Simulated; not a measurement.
All-electron atom: Sg2+ in [Rn] 5f14 6d3 7s1. Method: Dirac Kohn-Sham, SOGGA, spin-unpolarised, spherical densities, finite nucleus; open shells fill j = l - 1/2 first; Fermi nuclear charge, rms radius 5.97 fm (estimated from 0.836 A^(1/3) + 0.57 fm); computed with a radial shooting solver on a logarithmic mesh with Libxc functionals.

Normalised radial functions P(r) = r R(r) (large component), r in bohr:

r	6d5/2
0.001639	0.0000
0.001923	0.0001
0.002239	0.0001
0.002627	0.0001
0.003059	0.0002
0.003561	0.0003
0.004179	0.0005
0.004865	0.0008
0.005709	0.0012
0.006646	0.0018
0.007737	0.0027
0.009079	0.0041
0.01057	0.0060
0.0124	0.0089
0.01444	0.0129
0.01681	0.0185
0.01973	0.0266
0.02297	0.0370
0.02695	0.0512
0.03137	0.0682
0.03682	0.0896
0.04286	0.1122
0.0499	0.1353
0.05856	0.1561
0.06817	0.1675
0.08	0.1639
0.09313	0.1394
0.1084	0.0904
0.1272	0.0138
0.1481	-0.0739
0.1738	-0.1625
0.2023	-0.2190
0.2375	-0.2234
0.2764	-0.1616
0.3218	-0.0405
0.3777	0.1211
0.4396	0.2613
0.5159	0.3420
0.6006	0.3212
0.6992	0.2008
0.8206	-0.0072
0.9553	-0.2384
1.121	-0.4680
1.305	-0.6365
1.519	-0.7365
1.783	-0.7626
2.076	-0.7203
2.436	-0.6226
2.836	-0.4992
3.327	-0.3600
3.874	-0.2395
4.51	-0.1435
5.292	-0.0730
6.161	-0.0329
7.23	-0.0118
8.417	-0.0036

6d5/2 (empty): eigenvalue -18.991 eV, 3 radial nodes at r = 0.130, 0.336, 0.817 bohr, <r> = 2.13 bohr, 90 % of the charge inside 3.21 bohr.

Run time: the calculation behind this took 0.26 s of wall time on one thread (processor not recorded).
